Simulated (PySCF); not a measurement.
**Yb(CCH)3 at several levels of theory**

Computed with PySCF 2.14.0 (density fitting, no spin-orbit coupling) at the geometry relaxed with PBE:

```xyz
10
Yb(CCH)3 (singlet in the valence; each metal's 4f electrons, 13 of them, lie in its core potential, out of spins and levels)
Yb    0.0000    0.0000    0.0000
C     2.2851    0.0000    0.0000
C     3.5268    0.0000    0.0000
H     4.6112    0.0000    0.0000
C    -1.1425    1.9789    0.0000
C    -1.7634    3.0543    0.0000
H    -2.3056    3.9934    0.0000
C    -1.1425   -1.9789    0.0000
C    -1.7634   -3.0543    0.0000
H    -2.3056   -3.9934    0.0000
```

```json
{"level": "PBE", "basis": "Yb lcecp-1-SVP with ECP59, C def2-SVP, H def2-SVP", "state": "singlet", "HOMO (eV)": "-6.45", "gap (eV)": "3.60", "charge on Yb1 (e)": "0.98", "population of f-type functions on Yb1 (polarisation alone where 4f lies in the core)": "0.02", "dipole about the centre of mass (D)": "0.00", "largest force component (eV/Å)": "0.01"}
{"level": "r2SCAN", "basis": "the same", "state": "singlet", "HOMO (eV)": "-6.71", "gap (eV)": "4.30", "charge on Yb1 (e)": "1.18", "population of f-type functions on Yb1 (polarisation alone where 4f lies in the core)": "0.02", "dipole about the centre of mass (D)": "0.00", "largest force component (eV/Å)": "0.78"}
{"level": "TPSS", "basis": "the same", "state": "singlet", "HOMO (eV)": "-6.43", "gap (eV)": "3.86", "charge on Yb1 (e)": "1.16", "population of f-type functions on Yb1 (polarisation alone where 4f lies in the core)": "0.02", "dipole about the centre of mass (D)": "0.00", "largest force component (eV/Å)": "0.44"}
{"level": "M06-L", "basis": "the same", "state": "singlet", "HOMO (eV)": "-6.64", "gap (eV)": "4.67", "charge on Yb1 (e)": "1.30", "population of f-type functions on Yb1 (polarisation alone where 4f lies in the core)": "0.02", "dipole about the centre of mass (D)": "0.01", "largest force component (eV/Å)": "0.96"}
{"level": "B3LYP", "basis": "the same", "state": "singlet", "HOMO (eV)": "-7.33", "gap (eV)": "4.94", "charge on Yb1 (e)": "1.06", "population of f-type functions on Yb1 (polarisation alone where 4f lies in the core)": "0.02", "dipole about the centre of mass (D)": "0.00", "largest force component (eV/Å)": "1.17"}
```

In the lcecp rows the 4f levels are missing from HOMO and gap, and the state counts the valence alone.

Charges are Mulliken's, which hang on the basis. The relaxation used the grid (50, 194), these runs (75, 302) or, all-electron (x2c bases, spin-free X2C Hamiltonian), (99, 590).

**Question.** What does PBE with Yb lcecp-1-TZVP with ECP59, C def2-TZVP, H def2-TZVP give here?

**Answer.** state singlet, HOMO (eV) -6.55, gap (eV) 3.63, charge on Yb1 (e) 1.60, population of f-type functions on Yb1 (polarisation alone where 4f lies in the core) 0.02, dipole about the centre of mass (D) 0.00, largest force component (eV/Å) 1.01. Time: 24 s on 4 threads of Arm Neoverse V1 (shared host), from free ions and atoms.

In the first row's basis the gap widens with exact exchange: 3.6 to 4.7 eV for PBE, TPSS, r2SCAN, M06-L (none); 4.9 eV for B3LYP (a fixed share).

An lcecp potential fixes the number of 4f electrons, so in runs with it no electron can move into or out of that shell.
